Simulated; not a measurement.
Reactions of CH6ClGeNO (`[NH2][GeH]([OH])[CH2]Cl`).

Program: an electronic-structure code. Geometries: PBE0-D4/def2-TZVP. ΔE: electronic, gas phase. CCSD(T)/CBS is the MP2 limit (def2-TZVPP, def2-QZVPP) plus CCSD(T) − MP2 in def2-TZVPP, frozen cores. This one scheme is used for every species, atoms too. Functionals use def2-TZVPP. Open shells (•) are unrestricted, without spin–orbit coupling. Spin–orbit coupling would lower the free atoms: a little for C, Cl, O; clearly for Ge. Bonds to Ge are less sure, by a few kJ/mol each and by 10 to 20 or more in all where they break to atoms, as the def2 sets lack core-valence functions. Scalar relativity is left out up to krypton. Each species was taken in one conformer, which may not be the lowest.

| reaction | r2SCAN-D4 (kJ/mol) | CCSD/CBS(def2) (kJ/mol) | ωB97M-V (kJ/mol) | CCSD(T)/CBS(def2) (kJ/mol) |
| --- | --- | --- | --- | --- |
| `[NH2][GeH]([OH])[CH2]Cl` + H₂ → `[CH3][GeH]([NH2])[OH]` + HCl | -92 | -98 | -94 | -94 |
| `[NH2][GeH]([OH])[CH2]Cl` + H₂ → `[NH2][GeH2][OH]` + `CCl` | -22 | -25 | -23 | -19 |
| `[NH2][GeH]([OH])[CH2]Cl` → C• + Cl• + Ge• + 6 H• + N• + O• | 3702 | 3661 | 3710 | 3725 |
| `[NH2][GeH]([OH])[CH2]Cl` + H₂ → `[OH][GeH2][CH2]Cl` + NH₃ | 1 | -2 | -1 | 2 |
| `[NH2][GeH]([OH])[CH2]Cl` + H–F → `[NH2][GeH]([OH])[CH2]F` + HCl | 35 | 45 | 36 | 48 |

Largest T1 diagnostic: 0.011, for `[NH2][GeH]([OH])[CH2]F`.

Wall times of runs on species here (2 to 11 atoms): CCSD(T)/def2-QZVPP single point (5 runs), 0.15 to 28 s each on 2 threads; MP2/def2-QZVPP single point (5 runs), 5.5 to 29 s each on 2 to 4 threads, plus one NVIDIA H100 GPU for one of the runs. They ran on various AMD EPYC, Arm Neoverse and Intel Xeon processors (where recorded). Some hosts and some GPUs were shared, and the program was a development build.
